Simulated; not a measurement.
The structure below was handed to an optimiser as a first guess. CH5NSi (intended: SMILES [H]/N=C/[SiH3]), bond C3-H5 stretched by 1.4 A.

```xyz
8

H      2.4650    -0.7698     0.0649
N      1.4464    -0.9020    -0.0146
C      0.6522     0.1015     0.0529
Si    -1.1657    -0.1555    -0.0915
H      1.5490     2.3968     0.3779
H     -1.8531     1.1398     0.0169
H     -1.4721    -0.7660    -1.3936
H     -1.6218    -1.0447     0.9872
```
Charge 0, spin multiplicity 1.

Level of theory: PBE/def2-TZVP, restricted.

After 14 energy evaluations the energy has fallen by 86.4 kcal/mol and the intended bonds are there. Against the start: Newly counted as bonds: C3–H5 (2.49 → 1.11 Å). The end point (Cs): first-order saddle, 96i cm⁻¹. The lowest imaginary mode moves mainly H8, H7, H6, H5. The symmetry of the start probably held the run here.
Pushed off the saddle, the structure relaxes by a further 0.63 kcal/mol and now the bonds are those of the previous point (now against before: another conformation, H–Si–C–N torsions 0/121° against 60/180°). The end point (Cs): minimum.

Final geometry:
```xyz
8

H      2.5244    -0.3565     0.3873
N      1.5320    -0.6311     0.4807
C      0.7606     0.2164    -0.0934
Si    -1.1198    -0.0475    -0.0726
H      1.1493     1.1178    -0.6139
H     -1.7685     1.1365     0.5751
H     -1.6151    -0.1188    -1.4840
H     -1.4532    -1.2985     0.6652
```

Another start of this set ends 14.2 kcal/mol lower at this level ([H]/N=[SiH]/C; Cs). Bonds are judged by distance (1.2 times the sum of covalent radii, 1.32 for bridging hydrogen, 1.5 where pieces are held stiffly; atoms across a flat four-ring of two O, N, S or halogen bridges, and doubly bridged s-block atoms, are not joined).
